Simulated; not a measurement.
`[CH3][GeH2][SiH2]N` → `[CH3][GeH3]` + `N[SiH]`  (silylene formation by 1,1-elimination)

Program: an electronic-structure code. Geometries: PBE0-D4/def2-TZVP. ΔE: electronic, gas phase. CCSD(T)/CBS is the MP2 limit (def2-TZVPP, def2-QZVPP) plus CCSD(T) − MP2 in def2-TZVPP, frozen cores. This one scheme is used for every species. For Ge outer-core shells are correlated without core-valence functions, which leaves a few kJ/mol of doubt a bond. Scalar relativity is left out up to krypton. One conformer a species, not always the lowest.

`[CH3][GeH2][SiH2]N`:

Z-matrix (Å, degrees):
```
C
Ge 1 1.964
H 1 1.091 2 110.2
H 1 1.091 2 110.3 3 -119.9
H 1 1.091 2 110.5 3 120.0
Si 2 2.392 1 111.1 3 57.8
H 2 1.546 1 108.4 3 -63.2
H 2 1.545 1 109.0 3 -179.2
N 6 1.728 2 115.4 1 -57.9
H 6 1.489 2 108.4 1 61.6
H 6 1.489 2 108.9 1 -179.6
H 9 1.008 6 119.4 2 -65.6
H 9 1.008 6 119.0 2 74.9
```

`[CH3][GeH3]`:

```xyz
8

C    -0.802    0.425   -0.499
Ge    0.710   -0.377    0.442
H    -1.446   -0.352   -0.912
H    -1.390    1.039    0.184
H    -0.448    1.055   -1.316
H     0.213   -1.270    1.593
H     1.618    0.718    1.030
H     1.545   -1.239   -0.522
```

`N[SiH]`:

Cartesian coordinates in Å:
```
N -0.156 -0.189 0.508
Si -0.243 1.039 -0.675
H 0.369 -1.046 0.440
H -0.653 -0.117 1.383
H 0.683 0.312 -1.655
```

| level | ΔE (kJ/mol) |
| --- | --- |
| CCSD/def2-SVP | 132.1 |
| HF/def2-QZVPP | 142.9 |

Task: What does CCSD(T)/CBS give? (Best estimate.)

Result: Computed: +162.5 kJ/mol. The listed levels differ from it by -30.4, -19.6 kJ/mol.

Largest T1 diagnostic among the species: 0.015.

From r2SCAN to r2SCAN0 (25 % exact exchange), in def2-TZVPP and without D4, ΔE moves by +4.0 kJ/mol. At CCSD(T), def2-SVP lies −29.8 kJ/mol from the extrapolated value and def2-TZVPP −7.4 kJ/mol.

CCSD(T)/CBS has its own doubt, a few kJ/mol and more with outer-core shells, so smaller differences from it don't rank the levels.

Wall times of runs on species here (5 to 13 atoms): PBE0-D4/def2-TZVPP single point (3 runs), 0.96 to 3.8 s each on 2 to 4 threads; PBE0-D4/def2-TZVP relaxation (3 runs), 7 to 37 s each on 2 to 4 threads; CCSD(T)/def2-QZVPP single point, 30 s on 2 threads; PBE0-D4/def2-TZVP vibrational analysis (3 runs), 22 s to 3.4 min each on 2 to 4 threads. They ran on AMD EPYC 7R13 or Intel Xeon Platinum 8259CL (where recorded). Some hosts were shared with other jobs. The program was a development build.
